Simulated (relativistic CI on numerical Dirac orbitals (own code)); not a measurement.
## Line list: Forbidden lines, Lv78+

Calculated at this level of theory: Dirac-Coulomb-Breit CI, orbitals from a KLI potential per configuration, a model potential for QED, unscaled Slater integrals (own radial code, finite nucleus).

Configurations in the expansion (outside the closed core [Ar] 3d10): 4s2 4p6 4d2, 4s2 4p6 4d 4f, 4s2 4p5 4d3, 4s2 4p5 4d2 4f, 4s 4p6 4d3, 4s 4p6 4d2 4f, 4s2 4p6 4f 5s, 4s2 4p6 4d 5s, 4s2 4p6 4d 5p, 4s2 4p6 4f2, 4s2 4p5 4f3, 4s 4p6 4f3, 4s2 4p6 4f 5p, 4s2 4p5 4f2 5p, 4s 4p6 4f2 5p. Double excitations out of closed p, d and f shells are left out; levels of such configurations are missing from the list, as are those of other unlisted configurations, and high levels can miss mixing partners.

```
λ vac (nm)                     Lower                     Upper  Type   A (s⁻¹)  E lower (eV)  E upper (eV)
    3.7274      4s2 4p6 4d2 3F_3 [3]    4s2 4p5 4d3 3H°_6 [20]    E3  6.76e+01       189.912       522.544
    3.8511      4s2 4p6 4d2 1G_4 [5]    4s2 4p5 4d3 3H°_6 [20]    M2  2.74e+01       200.603       522.544
    3.8511      4s2 4p6 4d2 1G_4 [5]    4s2 4p5 4d3 3H°_6 [20]    E3  7.35e+01       200.603       522.544
    5.9172      4s2 4p6 4d2 3P_1 [6]     4s2 4p6 4d2 1S_0 [13]    M1  9.35e+07       200.697       410.230
    6.1053    4s2 4p5 4d3 3G°_5 [19]    4s2 4p5 4d3 3H°_6 [59]    M1  6.72e+06       522.309       725.384
    6.1124    4s2 4p5 4d3 3H°_6 [20]    4s2 4p5 4d3 3H°_6 [59]    M1  2.33e+06       522.544       725.384
    6.1231      4s2 4p6 4d2 3F_3 [3]     4s2 4p6 4d2 1D_2 [12]    M1  1.03e+07       189.912       392.399
    6.1777      4s2 4p6 4d2 3F_2 [1]      4s2 4p6 4d2 3P_1 [6]    M1  4.02e+06         0.000       200.697
    6.1806      4s2 4p6 4d2 3F_2 [1]      4s2 4p6 4d2 1G_4 [5]    E2  1.13e+05         0.000       200.603
    6.2803      4s2 4p6 4d2 3F_2 [1]      4s2 4p6 4d2 3P_2 [4]    M1  2.81e+07         0.000       197.416
    6.3284      4s2 4p6 4d2 3F_3 [3]     4s2 4p6 4d2 3F_4 [11]    M1  6.04e+07       189.912       385.830
    6.3488    4s2 4p5 4d3 5G°_5 [45]   4s2 4p5 4d3 3H°_6 [100]    M1  4.59e+07       705.813       901.102
    6.3587      4s2 4p6 4d2 3P_2 [4]     4s2 4p6 4d2 1D_2 [12]    M1  4.87e+07       197.416       392.399
    6.4212    4s2 4p5 4d3 3P°_1 [48]   4s2 4p5 4d3 3P°_0 [102]    M1  1.14e+08       714.822       907.909
    6.4451    4s2 4p5 4d3 3H°_6 [20]    4s2 4p5 4d3 3I°_7 [49]    M1  2.28e+07       522.544       714.915
    6.4675      4s2 4p6 4d2 3P_1 [6]     4s2 4p6 4d2 1D_2 [12]    M1  2.21e+07       200.697       392.399
    6.4717    4s2 4p5 4d3 5G°_6 [47]   4s2 4p5 4d3 3H°_6 [100]    M1  4.52e+07       709.523       901.102
    6.5285      4s2 4p6 4d2 3F_2 [1]      4s2 4p6 4d2 3F_3 [3]    M1  6.23e+07         0.000       189.912
    6.5762    4s2 4p5 4d3 1H°_5 [28]    4s2 4p5 4d3 3H°_6 [59]    M1  1.47e+07       536.849       725.384
    6.6226    4s2 4p5 4d3 3G°_5 [19]    4s2 4p5 4d3 5G°_6 [47]    M1  1.23e+07       522.309       709.523
    6.6309    4s2 4p5 4d3 3H°_6 [20]    4s2 4p5 4d3 5G°_6 [47]    M1  3.88e+07       522.544       709.523
    6.6591    4s2 4p5 4d3 3I°_7 [49]   4s2 4p5 4d3 3H°_6 [100]    M1  4.81e+06       714.915       901.102
    6.6936      4s2 4p6 4d2 1G_4 [5]     4s2 4p6 4d2 3F_4 [11]    M1  1.91e+07       200.603       385.830
    6.7066    4s2 4p5 4d3 3G°_5 [52]   4s2 4p5 4d3 3H°_6 [100]    M1  1.62e+07       716.233       901.102
    6.7861      4s2 4p6 4d2 3P_0 [2]      4s2 4p6 4d2 3P_1 [6]    M1  3.55e+07        17.994       200.697
    6.9505  4s2 4p6 4d 4f 3H°_5 [42]  4s2 4p6 4d 4f 3H°_6 [85]    M1  3.80e+07       643.120       821.502
    7.1803    4s2 4p5 4d3 1H°_5 [28]    4s2 4p5 4d3 5G°_6 [47]    M1  1.11e+07       536.849       709.523
    68.904      4s2 4p6 4d2 3F_2 [1]      4s2 4p6 4d2 3P_0 [2]    E2  1.50e+01         0.000        17.994
    115.97      4s2 4p6 4d2 3F_3 [3]      4s2 4p6 4d2 1G_4 [5]    M1  2.93e+03       189.912       200.603
```

Terms are leading LS components. Brackets give the number of a level in order of energy, since labels repeat. The list gives strong lines, with weight on those to low levels, among the lowest 200 of 1718 levels, so that lines to higher ones, which can be the strongest, are missing. Levels whose partners in the same complex of configurations lie outside the list can be far off, and so can their lines. Rates are taken at the computed energies, electric ones in the length gauge.

At this charge energies of transitions that change n are usually good to better than 1 %, and those within a shell (Δn = 0) to a few per cent.

LS names give the leading component of a level, which can be under half, so a name can repeat, a term be missing and a line seem to break the LS rules.

Run time: the calculation behind this took 1.1 s on one thread of Intel Xeon 6975P-C (Granite Rapids). The host was shared with other jobs, which can slow a run.
